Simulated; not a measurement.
`CC(O)(F)S` + SiH₄ → `OC(F)([SiH3])S` + CH₄  (formal exchange of groups at a C–C bond)

Calculated with an electronic-structure code (gas phase, PBE0-D4/def2-TZVP geometries, no zero-point term in ΔE). CCSD(T)/CBS is the MP2 limit (def2-TZVPP, def2-QZVPP) plus CCSD(T) − MP2 in def2-TZVPP, frozen cores. This one scheme is used for every species. DFT in def2-TZVPP. B3LYP here is the variant with VWN-RPA as its local correlation; programs differ in this. One conformer a species, not always the lowest.

`CC(O)(F)S`:

```xyz
10

C    -0.121    1.151    0.124
C     0.232   -0.308    0.044
O     0.715   -0.720    1.255
F     1.205   -0.471   -0.925
S    -1.180   -1.394   -0.413
H     0.772    1.713    0.404
H    -0.482    1.501   -0.842
H    -0.897    1.303    0.873
H     0.900   -1.666    1.204
H    -1.144   -1.109   -1.724
```

SiH₄:

```xyz
5

Si    0.000    0.000    0.000
H     1.273    0.345   -0.681
H    -0.985    1.090   -0.212
H     0.246   -0.169    1.454
H    -0.535   -1.266   -0.562
```

`OC(F)([SiH3])S`:

Z-matrix (Å, degrees):
```
C
F 1 1.389
Si 1 1.916 2 109.3
O 1 1.366 2 110.0 3 -120.7
S 1 1.835 2 107.6 3 121.0
H 3 1.483 1 106.8 2 60.2
H 3 1.481 1 108.2 2 179.6
H 3 1.484 1 109.5 2 -59.4
H 4 0.967 1 109.1 2 -66.0
H 5 1.342 1 95.5 2 -43.2
```

CH₄:

Cartesian coordinates in Å:
```
C 0.000 0.000 0.000
H 0.052 -0.131 -1.081
H -0.688 0.812 0.235
H 0.991 0.240 0.385
H -0.355 -0.921 0.461
```

(1) Is it downhill or uphill in electronic energy at CCSD(T)/CBS, and by how much? (An estimate is asked.)

(2) What do these levels give: PBE-D4, r2SCAN-D4, ωB97X-V, ωB97M-V, B2PLYP, PBE, r2SCAN, B3LYP, MP2/def2-TZVPP, SCS-MP2/def2-TZVPP, SCS-MP2/def2-QZVPP, HF/CBS(def2)? (An estimate is asked.)

Largest T1 diagnostic among the species: 0.013.

## Answers

(1) The program gave: Nearly level: ΔE = +0.7 kJ/mol.

(2) The calculation gave: PBE-D4 -6.6, r2SCAN-D4 -1.5, ωB97X-V 3.2, ωB97M-V 0.4, B2PLYP 0.2, PBE -4.6, r2SCAN -1.0, B3LYP -1.2, MP2/def2-TZVPP 2.5, SCS-MP2/def2-TZVPP 4.5, SCS-MP2/def2-QZVPP 2.5, HF/CBS(def2) 13.5 kJ/mol.

From PBE to PBE0 (25 % exact exchange), in def2-TZVPP and without D4, ΔE moves by +5.9 kJ/mol. The D4 term adds −3.5 kJ/mol with B3LYP and −1.9 kJ/mol with PBE0; it sums over pairs of atoms, weighted by their polarisabilities, and B3LYP, whose exchange is more repulsive, gets the larger term. In def2-TZVPP, CCSD(T) changes the Hartree–Fock value by −9.6 kJ/mol (the triples alone add −1.9 kJ/mol) and MP2 changes it by −11.2 kJ/mol.

Wall times of runs on species here (5 to 10 atoms): PBE-D4/def2-TZVPP single point (4 runs), 0.3 to 2 s each on 2 to 4 threads; B97M-V/def2-TZVPP single point (2 runs), 1 to 2 s each on 2 threads; wB97X-V/def2-TZVPP single point (4 runs), 0.75 to 6.5 s each on 2 to 4 threads; PBE0-D4/def2-TZVP vibrational analysis (2 runs), 1.7 to 9 s each on 2 threads; PBE0-D4/def2-TZVP relaxation (4 runs), 0.85 to 22 s each on 2 to 4 threads; CCSD(T)/def2-TZVPP single point (4 runs), 0.55 s to 2 min each on 2 to 4 threads. The processor was Arm Neoverse V2 (where recorded). Some hosts were shared, so the times are rough. The program was a development build.
